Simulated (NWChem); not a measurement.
System: CH₆FInO; SMILES of its parts OC.[F][InH2]

```xyz
10

In     0.2243    -0.7180    -0.0057
H      0.9043    -0.6647    -1.5815
H      0.5311    -1.5001     1.4844
F     -1.7266    -0.1150    -0.0946
C      0.4155     2.6393    -0.2849
O     -0.0065     1.5517     0.5094
H      0.2925     2.4432    -1.3641
H      1.4801     2.8199    -0.0821
H     -0.1437     3.5514    -0.0213
H     -0.9548     1.3190     0.3287
```
Atoms are numbered in this order, from 1.

Results from NWChem. Geometry: optimised at PBE0/def2-SVP (def2 core potentials past Kr). Not confirmed as a minimum by frequencies.

Task: Estimate the computed values for Hartree-Fock/STO-3G, non-relativistic. Quantities: highest occupied level (eV); orbital gap (eV); dipole (D).

Result: 
| Quantity | Value |
|---|---|
| highest occupied level (eV) | -8.15 |
| orbital gap (eV) | 16.33 |
| dipole (D) | 2.42 |
